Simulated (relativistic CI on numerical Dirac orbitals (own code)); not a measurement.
## Inner-shell lines of Ag²⁵⁺

Calculated at this level of theory: Dirac-Coulomb-Breit CI, separate exchange-only KLI orbitals for each configuration, a model potential for QED, valence Slater integrals scaled by 0.9 (own radial code, finite nucleus).

Configuration list (outside the closed core 2s2 2p6 3s2 3p6): 1s²3d⁴, 1s3d⁴4p. Levels of other configurations are missing.

The table holds the strongest lines. The upper levels have an inner-shell vacancy. Auger decay, open to those above the ionisation limit, is not computed, and radiative decays to configurations outside the model are missing too. Absolute energies can be off by a few tenths of a per cent, so close lines can change order. LS names give the leading component, which can be well under half, for lower levels too. Brackets number the levels in order of energy.

| E (eV) | Upper | Lower | A (s⁻¹) | gA (s⁻¹) |
| --- | --- | --- | --- | --- |
| 25834.4 | 1s3d⁴4p ⁵H°6 [67] | 1s²3d⁴ ³H5 [9] | 6.59e+13 | 8.57e+14 |
| 25834.6 | 1s3d⁴4p ³I°7 [78] | 1s²3d⁴ ³H6 [12] | 7.24e+13 | 1.09e+15 |
| 25834.7 | 1s3d⁴4p ³I°5 [57] | 1s²3d⁴ ³H4 [7] | 7.66e+13 | 8.43e+14 |
| 25835.6 | 1s3d⁴4p ³K°7 [138] | 1s²3d⁴ ¹I6 [20] | 6.45e+13 | 9.68e+14 |
| 25847.3 | 1s3d⁴4p ⁵F°5 [101] | 1s²3d⁴ ⁵D4 [5] | 8.52e+13 | 9.37e+14 |
| 25848.5 | 1s3d⁴4p ⁵F°3 [91] | 1s²3d⁴ ⁵D2 [3] | 1.66e+14 | 1.16e+15 |
| 25848.7 | 1s3d⁴4p ³H°4 [167] | 1s²3d⁴ ³G3 [8] | 1.05e+14 | 9.43e+14 |
| 25848.7 | 1s3d⁴4p ⁵F°5 [112] | 1s²3d⁴ ⁵D4 [5] | 1.07e+14 | 1.18e+15 |
| 25849.1 | 1s3d⁴4p ³H°6 [267] | 1s²3d⁴ ³G5 [18] | 9.11e+13 | 1.18e+15 |
| 25849.2 | 1s3d⁴4p ³I°7 [193] | 1s²3d⁴ ³H6 [12] | 2.02e+14 | 3.03e+15 |
| 25849.3 | 1s3d⁴4p ³I°5 [148] | 1s²3d⁴ ³H4 [7] | 1.13e+14 | 1.24e+15 |
| 25849.3 | 1s3d⁴4p ³H°6 [196] | 1s²3d⁴ ³H6 [12] | 1.06e+14 | 1.38e+15 |
| 25849.4 | 1s3d⁴4p ³H°6 [181] | 1s²3d⁴ ³H5 [9] | 1.36e+14 | 1.77e+15 |
| 25849.6 | 1s3d⁴4p ³G°5 [183] | 1s²3d⁴ ³H5 [9] | 7.76e+13 | 8.53e+14 |
| 25849.6 | 1s3d⁴4p ³G°5 [233] | 1s²3d⁴ ³F4 [15] | 1.14e+14 | 1.26e+15 |
| 25849.7 | 1s3d⁴4p ³H°5 [220] | 1s²3d⁴ ³G4 [13] | 1.74e+14 | 1.92e+15 |
| 25849.9 | 1s3d⁴4p ³H°6 [282] | 1s²3d⁴ ¹I6 [20] | 1.42e+14 | 1.85e+15 |
| 25850.0 | 1s3d⁴4p ³D°3 [326] | 1s²3d⁴ ¹F3 [25] | 1.33e+14 | 9.31e+14 |
| 25850.2 | 1s3d⁴4p ³F°4 [124] | 1s²3d⁴ ⁵D4 [5] | 1.49e+14 | 1.34e+15 |
| 25850.3 | 1s3d⁴4p ¹K°7 [286] | 1s²3d⁴ ¹I6 [20] | 1.94e+14 | 2.92e+15 |
| 25850.3 | 1s3d⁴4p ³G°5 [345] | 1s²3d⁴ ³F4 [27] | 2.01e+14 | 2.21e+15 |
| 25850.4 | 1s3d⁴4p ¹G°4 [328] | 1s²3d⁴ ¹F3 [25] | 1.42e+14 | 1.28e+15 |
| 25850.4 | 1s3d⁴4p ³G°4 [360] | 1s²3d⁴ ³F3 [29] | 1.32e+14 | 1.19e+15 |
| 25850.4 | 1s3d⁴4p ³G°5 [313] | 1s²3d⁴ ³F4 [22] | 1.21e+14 | 1.33e+15 |
| 25850.8 | 1s3d⁴4p ³D°3 [335] | 1s²3d⁴ ³P2 [26] | 1.59e+14 | 1.11e+15 |
| 25851.0 | 1s3d⁴4p ¹H°5 [376] | 1s²3d⁴ ¹G4 [31] | 2.03e+14 | 2.23e+15 |
| 25851.0 | 1s3d⁴4p ³G°5 [285] | 1s²3d⁴ ³G5 [18] | 9.45e+13 | 1.04e+15 |
| 25851.1 | 1s3d⁴4p ³F°4 [352] | 1s²3d⁴ ³F4 [27] | 1.59e+14 | 1.43e+15 |
| 25851.2 | 1s3d⁴4p ³G°5 [289] | 1s²3d⁴ ³G5 [18] | 8.30e+13 | 9.12e+14 |
| 25851.4 | 1s3d⁴4p ¹G°4 [378] | 1s²3d⁴ ¹G4 [31] | 1.29e+14 | 1.16e+15 |
| 25851.5 | 1s3d⁴4p ¹F°3 [389] | 1s²3d⁴ ¹D2 [33] | 1.39e+14 | 9.75e+14 |
| 25851.6 | 1s3d⁴4p ³F°4 [291] | 1s²3d⁴ ³G5 [18] | 9.28e+13 | 8.35e+14 |
| 25852.4 | 1s3d⁴4p ³D°3 [359] | 1s²3d⁴ ³F4 [27] | 1.29e+14 | 9.04e+14 |
| 25852.6 | 1s3d⁴4p ¹D°2 [390] | 1s²3d⁴ ¹D2 [33] | 1.96e+14 | 9.78e+14 |
| 25853.0 | 1s3d⁴4p ³D°3 [381] | 1s²3d⁴ ¹G4 [31] | 1.31e+14 | 9.14e+14 |

Timing: the calculation behind this needed 0.57 s of wall time on one thread (processor not recorded).
